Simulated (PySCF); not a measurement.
C₂H₉FOSi₂, SMILES C[SiH2]CO[SiH2]F. Atoms are numbered in the order given.

```xyz
15

C      2.8393    -0.3172     0.2563
Si     1.8529     0.1717    -1.2598
C      0.0952     0.6603    -0.7260
O     -0.4553    -0.4431     0.0076
Si    -2.0018    -0.4651     0.5836
F     -2.1789     0.6591     1.7430
H      2.9717     0.5400     0.9356
H      3.8368    -0.7006    -0.0084
H      2.2991    -1.1052     0.8044
H      2.4654     1.3414    -1.9671
H      1.7546    -0.9688    -2.2213
H      0.1238     1.5684    -0.0919
H     -0.5360     0.9047    -1.6037
H     -2.9725    -0.1146    -0.4887
H     -2.2132    -1.8033     1.1785
```

Coordinates come from a r2SCAN-D4/def2-SVP optimisation. The structure was generated by enumeration, and PubChem lists no compound with its InChIKey, so it may never have been made. Other conformers were not sampled.

All values below come from PySCF with PBE/def2-TZVP.

ESP charges are fitted to the potential on shells at 1.4 to 2.0 van der Waals radii. Atomic charges (e):

```json
[
 {"atom": "C1", "meta-Löwdin": "-0.59", "Mulliken": "-0.47", "Löwdin": "-0.47", "ESP fit": "-0.61", "IAO": "-0.73"},
 {"atom": "Si2", "meta-Löwdin": "0.61", "Mulliken": "0.22", "Löwdin": "0.26", "ESP fit": "0.49", "IAO": "0.76"},
 {"atom": "C3", "meta-Löwdin": "-0.24", "Mulliken": "-0.18", "Löwdin": "-0.45", "ESP fit": "-0.33", "IAO": "-0.34"},
 {"atom": "O4", "meta-Löwdin": "-0.59", "Mulliken": "-0.29", "Löwdin": "0.08", "ESP fit": "-0.21", "IAO": "-0.62"},
 {"atom": "Si5", "meta-Löwdin": "1.08", "Mulliken": "0.51", "Löwdin": "0.06", "ESP fit": "0.48", "IAO": "___"},
 {"atom": "F6", "meta-Löwdin": "-0.49", "Mulliken": "-0.29", "Löwdin": "0.00", "ESP fit": "-0.24", "IAO": "___"},
 {"atom": "H7", "meta-Löwdin": "0.13", "Mulliken": "0.13", "Löwdin": "0.13", "ESP fit": "0.17", "IAO": "___"},
 {"atom": "H8", "meta-Löwdin": "0.14", "Mulliken": "0.14", "Löwdin": "0.13", "ESP fit": "0.16", "IAO": "___"},
 {"atom": "H9", "meta-Löwdin": "0.14", "Mulliken": "0.15", "Löwdin": "0.14", "ESP fit": "0.16", "IAO": "___"},
 {"atom": "H10", "meta-Löwdin": "-0.10", "Mulliken": "-0.04", "Löwdin": "-0.03", "ESP fit": "-0.13", "IAO": "-0.12"},
 {"atom": "H11", "meta-Löwdin": "-0.09", "Mulliken": "-0.03", "Löwdin": "-0.03", "ESP fit": "-0.11", "IAO": "-0.12"},
 {"atom": "H12", "meta-Löwdin": "0.11", "Mulliken": "0.12", "Löwdin": "0.13", "ESP fit": "0.16", "IAO": "___"},
 {"atom": "H13", "meta-Löwdin": "0.11", "Mulliken": "0.11", "Löwdin": "0.13", "ESP fit": "0.13", "IAO": "___"},
 {"atom": "H14", "meta-Löwdin": "-0.13", "Mulliken": "-0.05", "Löwdin": "-0.05", "ESP fit": "-0.07", "IAO": "___"},
 {"atom": "H15", "meta-Löwdin": "-0.10", "Mulliken": "-0.04", "Löwdin": "-0.04", "ESP fit": "-0.06", "IAO": "___"}
]
```

Q: Some entries are withheld; supply them. (An estimate is asked for; the answer gives what the named calculation found.)

A: 
- Si5, IAO: 1.23
- F6, IAO: -0.52
- H7, IAO: 0.16
- H8, IAO: 0.16
- H9, IAO: 0.17
- H12, IAO: 0.14
- H13, IAO: 0.14
- H14, IAO: -0.16
- H15, IAO: -0.14

Q: Give the Mayer and Wiberg (Löwdin basis) orders of the bonds. (An estimate is asked for; the answer gives what the named calculation found.)

A: 
| bond | Mayer | Wiberg |
|---|---|---|
| C1–Si2 | 1.02 | 1.25 |
| Si2–C3 | 0.98 | 1.13 |
| C3–O4 | 0.92 | 1.44 |
| O4–Si5 | 1.24 | 1.62 |
| Si5–F6 | 1.13 | 1.74 |
| C1–H7 | 0.94 | 0.90 |
| C1–H8 | 0.95 | 0.90 |
| C1–H9 | 0.94 | 0.89 |
| Si2–H10 | 0.94 | 0.91 |
| Si2–H11 | 0.95 | 0.92 |
| C3–H12 | 0.93 | 0.88 |
| C3–H13 | 0.93 | 0.88 |
| Si5–H14 | 0.92 | 0.94 |
| Si5–H15 | 0.93 | 0.94 |
